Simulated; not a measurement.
Input (CCSD(T)/6-31G):

Input:
```yaml
crystal:
  periodic: [false, false, false]
  atoms:
    - {symbol: Si, position_ang: [-1.09196161, -0.41577761, 0.17444630]}
    - {symbol: S, position_ang: [1.02738743, 0.42233449, -0.26092314]}
    - {symbol: H, position_ang: [-1.02486916, -0.84467181, 1.57607692]}
    - {symbol: H, position_ang: [-1.88919264, 0.78418361, -0.10411425]}
    - {symbol: H, position_ang: [-1.14302774, -1.48132274, -0.83306849]}
    - {symbol: H, position_ang: [1.74924731, -0.59625727, 0.25757221]}
    - {symbol: H, position_ang: [1.15710591, 1.20160281, 0.83605558]}
basis:
  gaussian:
    orbitals: 6-31G
total_charge: 1
magnetization: {spin_polarized: false}
correlation: {method: ccsd_t, electrons: outside_noble_gas}
```

End of the output:

```
mean field -18747.62356895 eV, -688.9624585632 hartree, gradient 2.2e-6 eV, S^2 0.000000; 0 other end points of the search recorded, 0 dependent functions left out
10 core orbitals not correlated
reference -18747.62356895 eV, -688.9624585632 hartree; 7, 7 occupied and 19, 19 virtual orbitals, 440 factors
second order -3.07582330 eV of doubles, -0.00000000 eV of singles
coupled cluster: 0.05 GiB planned
cycle   1  -3.69666917 eV  change   -6.2e-1 eV  update   6.4e-2
cycle   2  -3.98158133 eV  change   -2.8e-1 eV  update   2.4e-2
cycle   3  -3.99541581 eV  change   -1.4e-2 eV  update   4.5e-3
cycle   4  -3.99545786 eV  change   -4.2e-5 eV  update   1.3e-3
cycle   5  -3.99548494 eV  change   -2.7e-5 eV  update   4.4e-4
cycle   6  -3.99544767 eV  change    3.7e-5 eV  update   9.9e-5
cycle   7  -3.99543235 eV  change    1.5e-5 eV  update   3.0e-5
cycle   8  -3.99544079 eV  change   -8.4e-6 eV  update   7.4e-6
perturbative correction -0.05052831 eV, -0.0018568812 hartree
Total energy: -18751.66953805 eV, -689.1111451853 hartree
```
